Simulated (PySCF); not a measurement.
Someone meant to run PySCF with SCAN/def2-SVP on CH5Si, doublet, at a GFN2-xTB geometry.

PySCF was given this input:
```python
from pyscf import gto, scf, dft

mol = gto.Mole()
mol.atom = '''
C 
Si 1 1.843387
H  1 1.075467 2 123.166386
H  1 1.076300 3 114.528116 2 -179.394676
H  2 1.470704 1 110.448755 3 -114.083875
H  2 1.463158 5 109.388610 1 -120.474563
H  2 1.468798 6 109.906448 5 117.881812
'''
mol.basis = 'def2-svp'
mol.charge = 0
mol.spin = 1
mol.verbose = 5
mol.build()

mf = dft.UKS(mol)
mf.xc = 'scan'
mf.max_cycle = 2
mf.kernel()
mf.analyze()
```

Output, abridged:

```
spin_pop of  2 H 1s       -0.01724
spin_pop of  2 H 2s       -0.00001
spin_pop of  2 H 2px      -0.00004
spin_pop of  2 H 2py       0.00060
spin_pop of  2 H 2pz      -0.00008
spin_pop of  3 H 1s       -0.01673
spin_pop of  3 H 2s       -0.00001
spin_pop of  3 H 2px      -0.00004
spin_pop of  3 H 2py       0.00057
spin_pop of  3 H 2pz      -0.00008
spin_pop of  4 H 1s        0.04790
spin_pop of  4 H 2s        0.00082
spin_pop of  4 H 2px      -0.00000
spin_pop of  4 H 2py       0.00035
spin_pop of  4 H 2pz       0.00009
spin_pop of  5 H 1s       -0.00071
spin_pop of  5 H 2s        0.00002
spin_pop of  5 H 2px      -0.00000
spin_pop of  5 H 2py       0.00000
spin_pop of  5 H 2pz       0.00000
spin_pop of  6 H 1s        0.03695
spin_pop of  6 H 2s        0.00062
spin_pop of  6 H 2px       0.00000
spin_pop of  6 H 2py       0.00019
spin_pop of  6 H 2pz       0.00015
 ** Mulliken Spin Density (per atom)  **
spin density of  0 C =      0.96309
spin density of  1 Si =     -0.01641
spin density of  2 H =     -0.01677
spin density of  3 H =     -0.01629
spin density of  4 H =      0.04915
spin density of  5 H =     -0.00068
spin density of  6 H =      0.03791
 ** Mulliken pop alpha/beta on meta-lowdin orthogonal AOs **
 ** Mulliken pop       alpha | beta **
In total            13.00000 | 12.00000
 ** Mulliken atomic charges   ( Nelec_alpha | Nelec_beta ) **
charge of  0C =     -0.18982  (     3.57646      2.61336 )
charge of  1Si =      0.39268  (     6.79546      6.81187 )
charge of  2H =      0.06254  (     0.46035      0.47711 )
charge of  3H =      0.05820  (     0.46275      0.47905 )
charge of  4H =     -0.11528  (     0.58222      0.53306 )
charge of  5H =     -0.09766  (     0.54849      0.54917 )
charge of  6H =     -0.11065  (     0.57428      0.53637 )
Dipole moment(X, Y, Z, Debye): -1.25993, -0.03413,  0.10520
```

Question: Find the mistake and give the fix.

Answer: max_cycle is too small for the SCF. The run doesn't converge: `SCF not converged.`. Mend: leave the default of 50.
```diff
 mf.xc = 'scan'
-mf.max_cycle = 2
 mf.kernel()
```
The mended run converges to -330.40899 Eh.
